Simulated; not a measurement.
Ionisation of the uranium ion U2+, [Rn] 5f4, to [Rn] 5f3 as the strength of local exchange is varied. All-electron calculation, Dirac Kohn-Sham, Slater X-alpha exchange (alpha = 2/3 is LDA exchange), no correlation, spin-unpolarised, spherical densities, finite nucleus; open shells are shared between the two j in proportion to 2j + 1; Fermi nuclear charge, rms radius 5.8571 fm. Program: a radial shooting solver on a logarithmic mesh with Libxc functionals.

alpha  E(U2+) (hartree)  exchange (hartree)  IE (eV)  -e of the level emptied (eV)  <r> of it (bohr)
0.667       -28040.6836           -454.5691   17.953                11.758 (5f7/2)             1.596
0.707       -28067.9578           -482.3131   18.707                12.389 (5f7/2)             1.568
0.785       -28121.2211           -536.5692   20.235                13.691 (5f7/2)             1.520
0.818       -28143.7868           -559.5854   20.904                14.268 (5f7/2)             1.501
1.017       -28280.2571           -699.1558   25.201                18.060 (5f7/2)             1.405

NIST Atomic Spectra Database: 19.8 +/- 0.3 eV (measured). The Delta-SCF value meets it near alpha = 0.76. Spin polarisation and multiplet splitting are left out, so open shells lie too high by an amount that depends on their filling. Sharing an open shell by 2j + 1 raises it above the true ground level by a part of the spin-orbit splitting, which enters the differences from NIST.

Beside tabulated values, note that spin-unpolarised runs miss the spin-polarisation part of the exchange energy of open shells.

Run times: 10 timed runs behind this took 0.17 to 0.18 s of wall time each (median 0.17 s), on one thread (processor not recorded).
